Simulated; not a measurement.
Results of a calculation; reference values are marked as such.
The mendelevium ion Md2+, configuration [Rn] 5f11 7p2 (not the ground configuration). Level of theory: Dirac Kohn-Sham, PBE, spin-unpolarised, spherical densities, point nucleus; open shells fill j = l - 1/2 first (a radial shooting solver on a logarithmic mesh with Libxc functionals). Some entries of the table are withheld. Estimate them.

orbital  occ.  eigenvalue (eV)  r(max) (bohr)
1s1/2       2        -146273.3       0.006739
2s1/2       2        -28361.28        0.04172
2p1/2       2        -27407.46        0.02889
2p3/2       4        -21237.45        0.03909
3s1/2       2        -7385.554         0.1186
3p1/2       2        -6956.118         0.1092
3p3/2       4        -5499.665         0.1292
3d3/2       4              (1)        0.09856
3d5/2       6              (2)         0.1037
4s1/2       2        -2001.151         0.2629
4p1/2       2        -1803.302         0.2582
4p3/2       4        -1406.099         0.2959
4d3/2       4        -1102.520         0.2824
4d5/2       6        -1032.596         0.2927
4f5/2       6        -632.6027         0.2438
4f7/2       8        -613.0611         0.2482
5s1/2       2        -485.0881         0.5337
5p1/2       2        -403.3186         0.5444
5p3/2       4        -299.4060         0.6189
5d3/2       4        -181.7789         0.6532
5d5/2       6        -166.4233         0.6762
6s1/2       2         -90.3352            (3)
6p1/2       2         -65.1496          1.194
6p3/2       4         -47.5710          1.396
5f5/2       6         -36.4017         0.7882
5f7/2       5         -34.0304         0.8042
7s1/2       0         -20.7177          2.637
6d3/2       0         -20.5484          1.801
6d5/2       0         -19.2516          1.892
7p1/2       2         -15.3534          3.082
7p3/2       0         -12.9625          3.557

Answer. 
(1) 3d3/2 eigenvalue (eV): -4853.943
(2) 3d5/2 eigenvalue (eV): -4577.028
(3) 6s1/2 r(max) (bohr): 1.109

The calculation behind this needed 0.26 s of wall time on one thread (processor not recorded).
